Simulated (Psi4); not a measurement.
F2Sn, triplet, geometry from GFN2-xTB of the parent state (such geometries of metal compounds can be far from the true shape) (core potentials on Sn).

Here is a job for Psi4.
```
memory 2 GB

molecule mol {
0 3
  Sn    0.014498   -0.007772    0.343403
  F     0.740680    1.442002   -0.954720
  F    -0.821226   -1.398822   -0.953076
}

set basis def2-sv(p)
set reference uks

energy('tpss')
print_variables()
```

Question: Predict the total energy from TPSS/def2-SV(P) in Psi4 1.11.

Answer: -413.6944 Eh

Question: Give the dipole moment at the level TPSS/def2-SV(P).

Answer: 3.21 D

These values belong to the state on which the SCF converged, which isn't shown to be the lowest.
